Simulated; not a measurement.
The gradient vanishes at this geometry of [SbHF]+ (point group Cs).

```xyz
3

Sb     0.0225     0.0000    -0.8135
H      1.2744     0.0000     0.3323
F     -1.2969     0.0000     0.4812
```
Charge +1, spin multiplicity 1.

**Question.** A frequency calculation with frozen-core MP2/def2-TZVP with def2 ECPs, restricted as run follows. What does it show?

**Answer.** Minimum. Vibrational wavenumbers (cm⁻¹): 716, 736, 2073.
